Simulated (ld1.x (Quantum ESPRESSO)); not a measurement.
How hard is this Dy (Z = 66) RRKJ potential?

- Element: dysprosium (Dy)
- Generator: ld1.x (Quantum ESPRESSO) 7.5
- Type: norm-conserving RRKJ (Kleinman–Bylander form)
- Functional: LDA (PZ)
- Relativity: scalar-relativistic
- Frozen core: [Kr] 4d10
- Valence charge: 20
- Reference configuration: 4f10 5s2 5p6 5d0.5 6s1.5 6p0
- Partial waves: 5p (bound): rc 2.35 bohr; 5d (bound): rc 2.75 bohr; 4f (bound): rc 0.85 bohr; 5s (bound): rc 1.65 bohr
- Local potential: the s channel
- Core correction: Bessel-smoothed model core, default radius (core density twice the valence density)

Occupied shells without a wave of their own: 6s. They enter only through the test configuration that unscreens the potential, and ld1.x also counts them in the model core charge.

The pseudo-atom Hamiltonian at the reference potential is diagonalised in spherical Bessel functions j_l(qr) that vanish at 20 bohr, with q² up to the cutoff. All-electron valence levels (Ry): 5p -1.8379, 6p -0.0867, 5d -0.0826, 4f -0.2106, 5s -3.5693, 6s -0.2772.

**Question.** How do the lowest levels (Ry) of each channel move with the cutoff, and are there ghosts?

**Answer.**

```tsv
cutoff (Ry)	p #1	p #2	p #3	d #1	d #2	f #1	f #2	s #1	s #2	s #3	Σ f·Δε (mRy)
8	-1.7095	-0.0788	0.0479	-0.0552	0.0550	0.0911	0.2023	-3.2555	-0.2666	-0.0005	4463.6
18	-1.8378	-0.0874	0.0447	-0.0825	0.0501	0.0910	0.2022	-3.5080	-0.2824	-0.0030	3151.1
35	-1.8379	-0.0877	0.0446	-0.0826	0.0501	0.0910	0.2022	-3.5537	-0.2893	-0.0042	3048.8
55	-1.8379	-0.0877	0.0445	-0.0826	0.0501	0.0910	0.2022	-3.5677	-0.2901	-0.0043	3019.7
90	-1.8379	-0.0877	0.0445	-0.0826	0.0501	0.0910	0.2022	-3.5690	-0.2903	-0.0043	3016.5
140	-1.8379	-0.0877	0.0445	-0.0826	0.0501	0.0910	0.2021	-3.5693	-0.2903	-0.0043	3015.8
230	-1.8379	-0.0877	0.0445	-0.0826	0.0501	-0.1361	0.0912	-3.5693	-0.2903	-0.0043	744.9
400	-1.8379	-0.0877	0.0445	-0.0826	0.0501	-0.2105	0.0911	-3.5693	-0.2903	-0.0043	0.0
```

Result: no extra level below or beside the all-electron valence levels (p, d, f, s tested); 10 mRy is reached at over 300 Ry and 1 mRy at over 300 Ry.

ld1.x takes every shell without a wave as core, so the model core holds the 6s electrons as well and exchange and correlation see them twice. This cancels in the reference configuration, but the file is broken for other ones, and its errors say nothing about a proper core correction. Its largest configuration-test error is -2336 meV.

Run time: the calculation behind this took 4.5 s of wall time on one thread (processor not recorded).
